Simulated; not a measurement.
Problem. All-electron atom: the neptunium ion Np3+ in [Rn] 5f4. All-electron calculation, non-relativistic Kohn-Sham, XLYP, spin-polarised, spherical densities, point nucleus; open shells are filled with parallel spins first (spin-orbit coupling, left out, can overturn this in heavy ions); relativity is left out, which matters for an element this heavy. Program: a radial shooting solver on a logarithmic mesh with Libxc functionals. Some entries of the table are withheld. Estimate them.

orbital  occ.  eigenvalue (eV)  <1/r> (bohr^-1)  r(max) (bohr)
1s down     1        -102772.5            92.45        0.01080
1s up       1        -102772.5            92.45        0.01080
2s up       1        -17879.70            21.93        0.05839
2s down     1        -17879.66            21.93        0.05839
2p up       3        -17305.83            21.98        0.04518
2p down     3        -17305.81            21.98        0.04518
3s up       1        -4536.798            8.642         0.1577
3s down     1        -4536.220            8.642         0.1577
3p up       3        -4255.438            8.607         0.1477
3p down     3        -4254.909            8.608         0.1477
3d up       5        -3729.625            8.560         0.1151
3d down     5        -3729.240            8.560         0.1151
4s up       1        -1166.205            3.920         0.3436
4s down     1        -1165.992            3.920         0.3436
4p up       3        -1035.938            3.844         0.3401
4p down     3        -1035.709            3.844         0.3402
4d up       5        -792.9428            3.695         0.3274
4d down     5        -792.6637            3.695         0.3275
4f up       7        -456.0683            3.461         0.2774
4f down     7        -455.6183            3.462         0.2775
5s up       1        -272.9266            1.822         0.7057
5s down     1        -270.8433            1.827         0.7047
5p up       3        -222.2914            1.733         0.7270
5p down     3        -220.0879            1.738         0.7258
5d up       5              (1)            1.533         0.7805
5d down     5              (2)            1.537         0.7787
6s up       1         -59.3762           0.7896            (3)
6s down     1         -57.6916           0.7794            (4)
6p up       3         -44.8557           0.7050          1.640
6p down     3         -43.4966           0.6932          1.655
5f up       4              (5)            1.071         0.9615
5f down     0              (6)            1.060         0.9603

Solution. 
(1) 5d up eigenvalue (eV): -133.7374
(2) 5d down eigenvalue (eV): -131.3112
(3) 6s up r(max) (bohr): 1.503
(4) 6s down r(max) (bohr): 1.513
(5) 5f up eigenvalue (eV): -34.0765
(6) 5f down eigenvalue (eV): -31.7005

Timing: the calculation behind this took 0.28 s of wall time on one thread of Intel Xeon Platinum 8375C. The host was shared with other jobs.
